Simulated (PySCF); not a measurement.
All values below come from PBE-D3(BJ)/def2-TZVP // B3LYP-D3(BJ)/def2-TZVP (PySCF). Isolated molecules, 0 K electronic values unless said otherwise. 

Reference species (SMILES): `C1=[SiH][SiH2]O1` (neutral, multiplicity 1).

The HOMO–LUMO gap comes out as 2.44 eV. The LUMO is -2.90 eV.

Changed species: `[SiH2]=[Si]1CO1`.

Q: What does the change do to the HOMO–LUMO gap and LUMO?

A: the HOMO–LUMO gap rises by 0.04 eV, to 2.48 eV; the LUMO falls by 0.32 eV, to -3.22 eV.
